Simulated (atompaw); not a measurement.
**Plane-wave convergence, PAW (atompaw) potential for Zr (Z = 40)**

* Element: Zr
* Generator: atompaw 4.2.0.5
* Type: PAW
* Functional: PBE
* Relativity: scalar-relativistic
* Frozen core: [Ar] 3d10
* Valence charge: 12
* Reference configuration: 4s2 4p6 4d2 5s2 5p0
* Partial waves: 4s (bound): rc 1.55 bohr; 5s (bound): rc 1.60 bohr; 4p (bound): rc 1.80 bohr; 5p (bound, empty): rc 2.90 bohr; 4d (bound): rc 2.90 bohr; 4d channel at 1.35 Ry: rc 2.90 bohr
* Local potential: vpsmatchnc scheme with l = 3 at 0 Ry, radius 2.00 bohr
* Core correction: smooth core density matched at 2.60 bohr
* Augmentation charge: sinc compensation charge, radius 2.30 bohr; PAW radius 2.90 bohr; waves and projectors: custom rrkj vanderbiltortho

The pseudo-atom Hamiltonian at the reference potential is diagonalised in spherical Bessel functions j_l(qr) that vanish at 20 bohr, with q² up to the cutoff. All-electron valence levels (Ry): 4s -4.0060, 5s -0.3263, 4p -2.3859, 5p -0.1080, 4d -0.2645.

Problem. How do the lowest levels (Ry) of each channel move with the cutoff, and are there ghosts?

Solution.

| cutoff (Ry) | s #1 | s #2 | p #1 | p #2 | d #1 | d #2 | f #1 | f #2 | Σ f·Δε (mRy) |
| --- | --- | --- | --- | --- | --- | --- | --- | --- | --- |
| 8 | -3.8998 | -0.3135 | -1.0151 | -0.1079 | -0.2403 | 0.0491 | 0.1010 | 0.2136 | 8511.1 |
| 10 | -3.9579 | -0.3213 | -1.8298 | -0.1079 | -0.2618 | 0.0486 | 0.1010 | 0.2135 | 3448.2 |
| 12 | -3.9855 | -0.3247 | -2.1691 | -0.1080 | -0.2642 | 0.0486 | 0.1010 | 0.2135 | 1345.4 |
| 18 | -4.0040 | -0.3262 | -2.3699 | -0.1080 | -0.2645 | 0.0486 | 0.1010 | 0.2135 | 100.2 |
| 21 | -4.0053 | -0.3262 | -2.3814 | -0.1080 | -0.2645 | 0.0486 | 0.1010 | 0.2135 | 28.4 |
| 25 | -4.0058 | -0.3263 | -2.3853 | -0.1080 | -0.2645 | 0.0486 | 0.1010 | 0.2135 | 4.2 |
| 30 | -4.0060 | -0.3263 | -2.3855 | -0.1080 | -0.2645 | 0.0486 | 0.1010 | 0.2135 | 2.4 |
| 35 | -4.0060 | -0.3263 | -2.3856 | -0.1080 | -0.2645 | 0.0486 | 0.1010 | 0.2135 | 1.9 |
| 45 | -4.0060 | -0.3263 | -2.3858 | -0.1080 | -0.2645 | 0.0486 | 0.1010 | 0.2135 | 0.5 |
| 50 | -4.0060 | -0.3263 | -2.3858 | -0.1080 | -0.2645 | 0.0486 | 0.1010 | 0.2135 | 0.4 |
| 55 | -4.0061 | -0.3263 | -2.3858 | -0.1080 | -0.2645 | 0.0486 | 0.1010 | 0.2135 | 0.3 |
| 400 | -4.0061 | -0.3263 | -2.3859 | -0.1080 | -0.2645 | 0.0486 | 0.1010 | 0.2135 | 0.0 |

Result: no extra level below or beside the all-electron valence levels (s, p, d, f tested); 10 mRy is reached at 25 Ry and 1 mRy at 45 Ry.

The atompaw run behind this took 5.7 s of wall time on one thread (processor not recorded).
